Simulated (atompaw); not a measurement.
# Building the PAW (atompaw) potential for radium (Ra) (PBEsol, scalar-relativistic).

| Item | Value |
| --- | --- |
| Element | radium (Ra) |
| Generator | atompaw 4.2.0.5 |
| Type | PAW |
| Functional | PBEsol |
| Relativity | scalar-relativistic |
| Frozen core | [Xe] 4f14 5d10 |
| Valence charge | 10 |
| Reference configuration | 6s2 6p6 6d0 7s1.5 7p0 (charge +0.5) |
| Partial waves | 6s (bound): rc 2.25 bohr; 7s (bound): rc 3.00 bohr; 6p (bound): rc 2.50 bohr; 7p (bound, empty): rc 3.00 bohr; 6d (bound, empty): rc 3.00 bohr; 6d channel at 3.3 Ry: rc 3.00 bohr |
| Local potential | bessel scheme, radius 2.95 bohr |
| Core correction | smooth core density matched at 2.90 bohr |
| Augmentation charge | sinc compensation charge, radius 2.55 bohr; PAW radius 3.00 bohr; waves and projectors: custom polynom2 7 10 vanderbiltortho |

All-electron outer shells of the reference configuration (PBEsol, scalar-relativistic, ld1.x):

| shell | level (eV) | outermost node (bohr) | outermost maximum (bohr) |
| --- | --- | --- | --- |
| 5d | -71.92 | 0.46 | 0.88 |
| 6s | -37.75 | 0.86 | 1.51 |
| 6p | -19.30 | 0.98 | 1.84 |
| 7s | -5.45 | 1.99 | 3.95 |
| 6d | -3.63 | 1.22 | 2.92 |
| 7p | -2.74 | 2.53 | 5.33 |

Calculated quality:

```json
{
 "Cutoffs needed": "25 Ry and 60 Ry (the cutoffs (Ry, on a coarse ladder) from which the occupation-weighted sum of valence levels, in a spherical-Bessel basis at the reference potential, stays within 10 and 1 mRy of its value at 400 Ry)",
 "Ghost test": "no extra level below or beside the all-electron valence levels (s, p, d, f tested) (spherical-Bessel basis up to 400 Ry, 20 bohr box)",
 "Lowest eigenvalue of the overlap operator": "0.37 (s channel)",
 "Overlap eigenvalues printed by atompaw (projector basis)": "0.272, 0.992, 2.78, 91.7, 295, 7e+03",
 "Share of each valence orbital outside the PAW sphere": "6s 2 %, 7s 87 %, 6p 10 %, 7p 95 %, 6d 65 %"
}
```

Generation and tests took about 11 s on one core of a shared server CPU.
